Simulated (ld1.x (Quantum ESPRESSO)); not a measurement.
# PBE TM dataset for nickel, fully relativistic all-electron reference.

- Element: nickel
- Generator: ld1.x (Quantum ESPRESSO) 7.5
- Type: norm-conserving Troullier–Martins (Kleinman–Bylander form)
- Functional: PBE
- Relativity: fully relativistic
- Frozen core: [Ar]
- Valence charge: 10
- Reference configuration: 3d8 4s2 4p0
- Partial waves: 4p (bound, empty): rc 3.10 bohr; 3d (bound): rc 0.85 bohr; 4s (bound): rc 2.00 bohr
- Local potential: the s channel
- Core correction: Bessel-smoothed model core inside 0.45 bohr

Open shells are filled in proportion to 2j + 1 (rel_dist='average').

Q: Does this generation succeed?

A: No. ld1.x (Quantum ESPRESSO) 7.5 stopped with "run_pseudo: Errors in PS-KS equation": the pseudo-atom solver did not find the valence states with the expected number of nodes, which is the usual sign of a ghost state.

Run time: the calculation behind this lasted 1 s of wall time on one thread (processor not recorded).
